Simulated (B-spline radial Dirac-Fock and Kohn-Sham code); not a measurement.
X-ray emission lines of Hs⁶⁵⁺

System: Hs⁶⁵⁺, configuration [Kr] 4d7 (predicted ground configuration).

Model: ΔSCF Dirac-Fock with Breit, self-energy and vacuum polarisation, finite nucleus, configuration average. Program: a radial finite-basis atomic code. A line energy is the difference of two single-hole energies; the list is a selection of electric-dipole transitions between resolved j subshells. Electron correlation is not included.

| line | energy (eV) | wavelength (Å) |
| --- | --- | --- |
| K-N3 | 171882.0 | 0.072133 |
| K-N2 | 171165.8 | 0.072435 |
| K-M3 | 166500.0 | 0.074465 |
| K-M2 | 164340.9 | 0.075443 |
| K-L3 | 148060.8 | 0.083739 |
| K-L2 | 139336.0 | 0.088982 |
| L1-N3 | 33599.1 | 0.36901 |
| L1-N2 | 32882.9 | 0.37705 |
| L2-N1 | 31603.2 | 0.39232 |
| L1-M3 | 28217.1 | 0.43939 |
| L1-M2 | 26058.0 | 0.47580 |
| L2-M1 | 24526.9 | 0.50550 |
| L3-N1 | 22878.4 | 0.54193 |
| L3-M5 | 19531.4 | 0.63479 |
| L3-M1 | 15802.1 | 0.78460 |
| M5-N3 | 4289.8 | 2.8902 |

Values without a named source are computed, but for edge energies of neutral atoms, which are taken from tables.
